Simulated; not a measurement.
All-electron atom: the mendelevium ion Md+ in [Rn] 5f13 7s1. Method: scalar-relativistic Kohn-Sham, exchange-only LDA, spin-polarised, spherical densities, finite nucleus; open shells are filled with parallel spins first (spin-orbit coupling, left out, can overturn this in heavy ions); Fermi nuclear charge, rms radius 5.89 fm (estimated from 0.836 A^(1/3) + 0.57 fm); computed with a radial shooting solver on a logarithmic mesh with Libxc functionals. Some entries of the table are withheld. Estimate them.

| orbital | occ. | eigenvalue (eV) | <r^2> (bohr^2) |
|---|---|---|---|
| 1s up | 1 | -146108.6 | 0.0001990 |
| 1s down | 1 | -146108.6 | 0.0001990 |
| 2s up | 1 | -28354.69 | 0.002934 |
| 2s down | 1 | -28354.68 | 0.002934 |
| 2p up | 3 | -22696.87 | 0.002775 |
| 2p down | 3 | -22696.85 | 0.002775 |
| 3s up | 1 | -7367.699 | 0.01885 |
| 3s down | 1 | -7367.554 | 0.01885 |
| 3p up | 3 | -5829.869 | 0.02107 |
| 3p down | 3 | -5829.717 | 0.02107 |
| 3d up | 5 | -4681.307 | 0.01770 |
| 3d down | 5 | -4681.182 | 0.01770 |
| 4s up | 1 | -1975.748 | 0.08532 |
| 4s down | 1 | -1975.637 | 0.08532 |
| 4p up | 3 | -1475.354 | 0.1025 |
| 4p down | 3 | -1475.249 | 0.1025 |
| 4d up | 5 | -1038.049 | 0.1107 |
| 4d down | 5 | -1037.933 | 0.1107 |
| 4f up | 7 | -598.2791 | 0.1041 |
| 4f down | 7 | -598.1229 | 0.1041 |
| 5s up | 1 | -459.4158 | 0.3454 |
| 5s down | 1 | -458.9569 | 0.3452 |
| 5p up | 3 | -297.8313 | 0.4484 |
| 5p down | 3 | -297.2669 | 0.4481 |
| 5d up | 5 | -147.2438 | 0.6047 |
| 5d down | 5 | -146.6042 | 0.6044 |
| 6s up | 1 | -67.7937 | 1.691 |
| 6s down | 1 | -67.1971 | 1.692 |
| 6p up | 3 | (1) | 2.862 |
| 6p down | 3 | (2) | 2.833 |
| 5f up | 7 | -11.3568 | 1.496 |
| 5f down | 6 | -10.6879 | 1.475 |
| 7s up | 1 | -9.5865 | (3) |
| 7s down | 0 | -8.0138 | (4) |

Answer. 
(1) 6p up eigenvalue (eV): -31.3644
(2) 6p down eigenvalue (eV): -30.7801
(3) 7s up <r^2> (bohr^2): 13.53
(4) 7s down <r^2> (bohr^2): 13.48

Timing: the run behind this needed 3.8 s on one thread (processor not recorded).
